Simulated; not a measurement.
Reactions of BrClFH2NSi, SMILES `N[Si](F)(Cl)Br`.

Computed with an electronic-structure code on PBE0-D4/def2-TZVP structures; ΔE is electronic, products minus reactants. CCSD(T)/CBS is the MP2 limit (def2-TZVPP, def2-QZVPP) plus CCSD(T) − MP2 in def2-TZVPP, frozen cores. This one scheme is used for every species, atoms too. DFT in def2-TZVPP. No spin–orbit coupling; open shells (•) take unrestricted orbitals. Spin–orbit coupling would lower the free atoms: a little for F. For Br outer-core shells are correlated without core-valence functions, so the limit isn't a true one: a few kJ/mol of doubt a bond, and 10 to 20 or more in all where bonds break to atoms. Scalar relativity is left out up to krypton. Each species was taken in one conformer, which may not be the lowest.

```tsv
reaction	B2PLYP (eV)
`N[Si](F)(Cl)Br` + H–F → `F[Si](F)(Cl)Br` + NH₃	-0.78
`N[Si](F)(Cl)Br` + H₂O → `N[Si](O)(Cl)Br` + H–F	0.40
`N[Si](F)(Cl)Br` + H₂ → `N[SiH](F)Cl` + HBr	0.67
`N[Si](F)(Cl)Br` → `ClBr` + `N[Si]F`	4.66
`N[Si](F)(Cl)Br` → `FBr` + `N[Si]Cl`	6.16
`N[Si](F)(Cl)Br` + H₂O → `O[Si](F)(Cl)Br` + NH₃	-0.42
`N[Si](F)(Cl)Br` + `O[SiH2][SiH](O)F` → `N[SiH](F)Br` + `O[Si@H](Cl)[Si@@H](O)F`	-0.14
`N[Si](F)(Cl)Br` → F• + `N[Si](Cl)Br`•	6.67
`N[Si](F)(Cl)Br` + CH₃OH → `CO[Si](N)(F)Cl` + HBr	-0.31
`N[Si](F)(Cl)Br` + H₂ → `N[SiH](Cl)Br` + H–F	1.32
```

Give the CCSD(T)/CBS values in the same order. (Best estimate.)

The calculation gave: -0.72, 0.38, 0.76, 4.83, 6.39, -0.37, -0.12, 6.90, -0.27, 1.29 eV.

Largest T1 diagnostic: 0.014, for `N[Si]F`.

Wall times of runs on species here (2 to 11 atoms): PBE0-D4/def2-TZVPP single point (21 runs), 0.05 to 5.5 s each on 2 to 4 threads; PBE0-D4/def2-TZVP vibrational analysis (21 runs), 0.15 s to 3.6 min each on 2 to 4 threads, plus one NVIDIA H100 GPU for one of the runs. They ran on various AMD EPYC and Arm Neoverse processors (where recorded). Some hosts and some GPUs were shared with other jobs. The program was a development build.
